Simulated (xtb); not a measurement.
p-xylene (C8H10), singlet, at a GFN2-xTB geometry.

Input for xtb:
```
$ xtb mol.xyz --gfn 1 --gbsa chcl3 --json

# file mol.xyz
18

C      2.90010343     0.10407050     0.07787277
C      1.40316491     0.03832036     0.03106845
C      0.69680774     0.62920730    -1.00842597
C     -0.68465728     0.58487718    -1.04300050
C     -1.40253119    -0.05177108    -0.03913414
C     -2.90108119    -0.08331770    -0.06542841
C     -0.69623188    -0.64142983     1.00109676
C      0.68523148    -0.59706443     1.03569245
H      3.31899475     0.12674528    -0.92572707
H      3.21787642     1.01005545     0.59561790
H      3.30982381    -0.74990579     0.61248457
H      1.23551140     1.12768548    -1.80226716
H     -1.21364435     1.04918714    -1.86364012
H     -3.27853436    -0.98551728     0.41076665
H     -3.30198950     0.77524528     0.47493309
H     -3.27255782    -0.04106511    -1.08678823
H     -1.23473299    -1.14420713     1.79236000
H      1.21441655    -1.06557715     1.85381189
```

Q: What does this run give for the HOMO-LUMO gap, dipole moment, total energy, partial charges in atom order?

A: 
The HOMO-LUMO gap comes out as 4.49 eV and the dipole moment is 0.11 D. The total energy is -22.3128 Eh and the partial charges in atom order is C1 -0.09, C2 0.01, C3 -0.05, C4 -0.05, C5 0.01, C6 -0.09, C7 -0.05, C8 -0.05, H9 0.04, H10 0.04, H11 0.04, H12 0.03, H13 0.03, H14 0.04, H15 0.04, H16 0.04, H17 0.03, H18 0.03.
